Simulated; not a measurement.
GaMe3 (C₃H₉Ga), relaxed as a singlet with RKS PBE0-D4/def2-SVP, starting from the GFN2-xTB geometry. Force threshold 0.02 eV/Å.

Start:

```tsv
atom	x (Å)	y (Å)	z (Å)
C1	1.5158	-0.4491	1.2958
C2	-1.8517	-0.8386	0.2580
C3	0.3320	1.2901	-1.5504
Ga4	-0.0038	0.0028	0.0033
H5	2.4187	0.1200	1.0594
H6	1.7685	-1.5132	1.2492
H7	1.2385	-0.2292	2.3308
H8	-2.1102	-1.4787	-0.5908
H9	-2.6286	-0.0718	0.3294
H10	-1.8957	-1.4496	1.1641
H11	-0.5762	1.4734	-2.1312
H12	1.0906	0.8901	-2.2295
H13	0.7020	2.2537	-1.1881
```

Task: Estimate the energy that the relaxation releases and the steps that it takes.

Result: 0.12 eV, in 4 steps; 11 s on 2 threads of Intel Xeon Platinum 8488C on a shared host. No frequencies were taken in this run, so the end may be a saddle point.

Task: Does the start keep its bonding and symmetry?

Result: By distances, no bond broke or formed. The bond that changes most is C2–Ga4, from 2.05 to 1.97 Å (atoms count from 1). Point group C3 at the start, C3 at the end, both within 0.05 Å.

Task: Predict the relaxed structure.

Result: 
```xyz
13

C     1.473   -0.424    1.245
C    -1.781   -0.814    0.262
C     0.306    1.245   -1.502
Ga   -0.003    0.006    0.005
H     2.398    0.129    1.028
H     1.698   -1.503    1.202
H     1.174   -0.210    2.285
H    -2.036   -1.439   -0.611
H    -2.558   -0.034    0.324
H    -1.844   -1.441    1.163
H    -0.597    1.433   -2.101
H     1.085    0.841   -2.169
H     0.685    2.212   -1.130
```
Bond lengths: 3 × C–Ga 1.97 Å; 9 × C–H 1.10 Å.
